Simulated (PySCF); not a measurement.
Species: 1-methylindole, C9H9N.
Z-matrix (Å and degrees, PBE0-D3(BJ)/def2-SVP geometry), rows numbered from 1:
```
C 
N   1  1.4354
C   2  1.3763  1  126.35
C   3  1.3710  2  110.29  1   179.69
C   4  1.4331  3  106.66  2    -0.01
C   5  1.4044  4  134.60  3   179.91
C   6  1.3875  5  119.10  4  -179.96
C   7  1.4084  6  121.12  5    -0.03
C   8  1.3886  7  121.24  6     0.04
C   2  1.3738  1  125.09  3   179.60
H   1  1.1023  2  111.32  3  -117.93
H   1  1.1021  2  111.16  3   121.21
H   1  1.0973  2  109.35  3     1.73
H   3  1.0891  2  119.94  1    -0.34
H   4  1.0874  3  126.09  2   179.90
H   6  1.0926  5  120.32  4     0.03
H   7  1.0924  6  119.67  5  -180.00
H   8  1.0925  7  119.38  6  -179.95
H   9  1.0921  8  121.01  7  -179.97
```

Computed at PBE0/pcSseg-1 (PySCF, non-relativistic), with Q(14N) = 0.02044 b: N2, 14N (I = 1): χzz = -3.927 MHz, η = 0.152.

(1) Find the zero-field quadrupole resonance frequencies of 14N at N2.

Answers

(1) From ν± = (3/4)|χ|(1 ± η/3) and ν0 = |χ|η/2: ν+ 3.095 MHz, ν− 2.796 MHz, ν0 0.298 MHz (pyrrole-type nitrogen).

In a crystal, neighbours and librations shift these lines. Geometry: PBE0-D3(BJ)/def2-SVP; no solvent, vibrations or thermal averaging. The basis is small and wasn't made for field gradients, so the couplings can be 20 % off.

The PBE0/pcSseg-1 NMR shielding run behind this (19 atoms in its input) took 45 s of wall time on one thread (processor not recorded).
